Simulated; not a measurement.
Geometry optimisation, RHF/def2-SVP.

input.yaml

```yaml
crystal:
  periodic: [false, false, false]
  atoms:
    - { symbol: Ti, position_ang: [0.0, 0.0, 0.0] }
    - { symbol: O, position_ang: [0.0, 0.0, 2.27] }
    - { symbol: H, position_ang: [-0.9095, -0.2814, 2.6071] }
    - { symbol: O, position_ang: [1.8106, 0.0, -0.6394] }
    - { symbol: H, position_ang: [2.1269, -0.9521, -0.756] }
    - { symbol: Cl, position_ang: [-1.1163, 1.9339, -0.7892] }
    - { symbol: O, position_ang: [-0.9043, -1.5667, -0.6394] }
    - { symbol: H, position_ang: [-1.359, -2.0324, 0.133] }
    - { symbol: O, position_ang: [0.8322, 1.9354, 0.7] }
    - { symbol: Al, position_ang: [2.2329, 2.1121, 1.7842] }
    - { symbol: H, position_ang: [3.089, 0.864, 2.1622] }
    - { symbol: H, position_ang: [2.6042, 3.515, 2.3564] }
    - { symbol: H, position_ang: [0.519, 1.2069, 1.852] }
basis:
  gaussian: { orbitals: def2-SVP }
hamiltonian:
  xc: hf
relax:
  f_tol: 0.15
  max_steps: 25
  restrain:
    - { distance: [0, 8], at: 1.92, k: 30.0 }
    - { distance: [12, 1], at: 1.01, k: 30.0 }
    - { distance: [0, 1], at: 3.12, k: 30.0 }
    - { distance: [12, 8], at: 2.21, k: 30.0 }
```

Launched with:

```bash
$ dft run input.yaml --threads 4 --pin off --max-ram 5120MiB --backend cpu --events-out ev --progress --plain --runs-dir out
```

Where does it end, and by what steps?

The run ended unconverged. The restraints hold the end off the free minimum; the threshold counts their pulls, which the force column leaves out. Restrained pairs: Ti1–O9 (2.22 → 1.86 Å), O2–H13 (1.38 → 0.97 Å), Ti1–O2 (2.27 → 3.12 Å), O9–H13 (1.40 → 2.21 Å). After 24 steps the energy has fallen by 6.235 eV (the restraints' own energy left out); H5 moved furthest, 1.59 Å.

```
step  energy less start (eV)  largest force component (eV/Å)  accepted
   0                  0.0000                           6.478       yes
   1                 -0.3376                           4.766       yes
   2                 -1.2606                           3.739       yes
   3                 -2.3962                           2.683       yes
   4                 -3.9120                           1.883       yes
   5                 -4.8302                           2.386       yes
   6                 -5.2660                           2.127       yes
   7                 -5.6098                           1.521       yes
   8                 -5.7888                           1.256       yes
   9                 -5.8952                           1.315       yes
  10                 -5.9815                           1.414       yes
  11                 -6.0058                           2.273       yes
  12                 -6.1084                           1.412       yes
  13                 -6.1412                           1.520       yes
  14                 -6.1680                           1.485       yes
  15                 -6.1934                           1.402       yes
  16                 -6.1960                           1.401       yes
  17                 -6.2124                           1.385       yes
  18                 -6.1983                           1.685        no
  19                 -6.2210                           1.402       yes
  20                 -6.2282                           1.409       yes
  21                 -6.2319                           1.459       yes
  22                 -6.2241                           1.454        no
  23                 -6.2363                           1.437       yes
  24                 -6.2350                           1.447       yes
```

```xyz
13
Properties=species:S:1:pos:R:3
Ti 0.461 0.169 -0.193
O -1.198 0.063 2.446
H -1.910 0.625 2.153
O 1.557 0.052 -1.549
H 1.849 -0.507 -2.252
Cl -1.368 1.343 -0.808
O 0.000 -1.445 0.288
H -0.500 -1.613 1.081
O 1.310 1.076 1.187
Al 2.658 1.879 1.853
H 4.091 1.255 1.660
H 2.397 3.193 2.682
H -0.421 0.644 2.495
```

The run took 33 s on 4 threads of AMD EPYC 9R45 96-Core Processor (Zen 5), with other jobs on the host, peak memory 0.51 GiB.
